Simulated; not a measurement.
Reactions of `CC(N)[SiH2]N`.

Computed with an electronic-structure code on PBE0-D4/def2-TZVP structures; ΔE is electronic, products minus reactants. CCSD(T)/CBS adds triple-zeta CCSD(T) − MP2 to the extrapolated MP2 energy (def2 sets, frozen cores). This one scheme is used for every species. def2 core potentials past Kr. For Sn, Ta outer-core shells are correlated without core-valence functions, which leaves a few kJ/mol of doubt a bond. Each species was taken in one conformer, which may not be the lowest.

| reaction | HF/CBS(def2) (kcal/mol) | CCSD(T)/CBS(def2) (kcal/mol) |
| --- | --- | --- |
| `CC(N)[SiH2]N` + `N[SiH](O)S` → `N[SiH2]S[SiH](N)O` + `CCN` | -22.1 | -23.9 |
| `CC(N)[SiH2]N` + `N[CH2][SnH3]` → `N[SiH2][SnH3]` + `CC(N)CN` | -11.1 | -10.1 |
| `CC(N)[SiH2]N` + CH₃NH₂ → `CN[SiH2]N` + `CCN` | -21.9 | -17.7 |
| `CC(N)[SiH2]N` + `C=C(C)O` → `C=C(C)OC` + `NC[SiH2]N` | 8.0 | 10.8 |
| `CC(N)[SiH2]N` + `OCO` → `N[SiH2]OCO` + `CCN` | -33.3 | -27.3 |
| `CC(N)[SiH2]N` + NH₃ → `CC(N)N` + `N[SiH3]` | 4.9 | 9.8 |
| `CC(N)[SiH2]N` + `O[SiH2][SiH3]` → `N[SiH2]O[SiH2][SiH3]` + `CCN` | -40.3 | -34.2 |
| `CC(N)[SiH2]N` + `[NH]=[Ta]([NH2])([NH2])[NH2]` → `C[N]=[Ta]([NH2])([NH2])[NH2]` + `NC[SiH2]N` | 4.0 | 5.6 |
| `CC(N)[SiH2]N` + `BO` → `BO[SiH2]N` + `CCN` | -35.1 | -27.7 |

Largest T1 diagnostic: 0.018, for `[NH]=[Ta]([NH2])([NH2])[NH2]`.

Wall times of runs on species here: PBE0-D4/def2-TZVP vibrational analysis (16 runs), 7.5 s to 3.5 min each. They ran on 2 to 4 threads of various AMD EPYC, Arm Neoverse and Intel Xeon processors (where recorded), plus one NVIDIA H100 GPU for one of the runs. Some shared hosts and GPUs; development build.
